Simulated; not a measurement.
Consider the substitution at a C–B bond: `BCBS` + `OBS` → `BCSBO` + `BS`.

Gas-phase electronic energies from the program, PBE0-D4/def2-TZVP geometries. CCSD(T)/CBS adds triple-zeta CCSD(T) − MP2 to the extrapolated MP2 energy (def2 sets, frozen cores). This one scheme is used for every species. DFT in def2-TZVPP. B3LYP here is the variant with VWN-RPA as its local correlation; programs differ in this. Each species was taken in one conformer, which may not be the lowest. Close contacts that the SMILES don't draw, and that count in the energies: S···B 2.14 Å in `BCSBO`.

`BCBS`:

Cartesian coordinates in Å:
```
B -1.054 0.499 -0.909
C 0.247 0.715 -0.095
B 0.816 -0.728 0.118
S 0.667 -1.664 1.622
H -2.129 0.602 -0.391
H -0.999 0.180 -2.062
H 0.981 1.224 -0.733
H 0.095 1.250 0.844
H 1.364 -1.321 -0.763
H 0.011 -0.756 2.369
```

`OBS`:

Z-matrix (Å, degrees):
```
B
S 1 1.813
O 1 1.351 2 121.4
H 1 1.193 2 120.6 3 -180.0
H 2 1.340 1 96.0 3 180.0
H 3 0.961 1 115.3 2 0.0
```

`BCSBO`:

```xyz
11

B     0.796    0.945    0.705
C     0.845   -0.599    0.822
S     0.825   -0.344   -1.009
B    -0.963   -0.269   -1.421
O    -1.957   -0.190   -0.527
H     1.814    1.569    0.689
H    -0.257    1.516    0.751
H    -0.005   -1.200    1.137
H     1.786   -1.087    1.059
H    -1.218   -0.311   -2.585
H    -1.666   -0.029    0.378
```

`BS`:

Cartesian coordinates in Å:
```
B -0.463 0.079 -0.340
S 0.734 -0.902 0.508
H -1.276 -0.524 -0.969
H -0.447 1.267 -0.280
H 1.451 0.080 1.081
```

| level | ΔE (kJ/mol) | difference from CCSD(T)/CBS |
| --- | --- | --- |
| PBE-D4 | 34.4 | -9.5 |
| B3LYP-D4 | 48.0 | 4.1 |
| ωB97X-V | 47.6 | 3.7 |
| PBE | 37.5 | -6.4 |
| PBE0 | 42.9 | -1.0 |
| MP2/def2-TZVPP | 40.2 | -3.7 |
| HF/def2-QZVPP | 76.7 | 32.8 |
| MP2/def2-QZVPP | 39.7 | -4.2 |
| SCS-MP2/def2-QZVPP | 45.6 | 1.7 |
| CCSD/CBS(def2) | 51.2 | 7.3 |
| CCSD(T)/CBS | 43.9 | 0 |

Largest T1 diagnostic among the species: 0.015.

In def2-TZVPP, CCSD(T) changes the Hartree–Fock value by −31.7 kJ/mol (the triples alone add −7.3 kJ/mol) and MP2 changes it by −36.4 kJ/mol. From PBE to PBE0 (25 % exact exchange), in def2-TZVPP and without D4, ΔE moves by +5.4 kJ/mol.

CCSD(T)/CBS has its own doubt, a few kJ/mol and more with outer-core shells, so smaller differences from it don't rank the levels.

Wall-clock times of runs on species here (5 to 11 atoms): PBE-D4/def2-TZVPP single point (4 runs), 0.66 to 10 s each; B3LYP-D4/def2-TZVPP single point (4 runs), 0.75 to 13 s each; wB97X-V/def2-TZVPP single point (4 runs), 1.6 to 25 s each; MP2/def2-QZVPP single point (3 runs), 4.2 to 55 s each; PBE0-D4/def2-TZVP relaxation (4 runs), 4.1 s to 5.3 min each; CCSD(T)/def2-TZVPP single point (4 runs), 1.5 s to 2.2 min each. They ran on 2 to 4 threads of various AMD EPYC, Arm Neoverse and Intel Xeon processors (where recorded). Some hosts were shared, so the times are rough. The program was a development build.
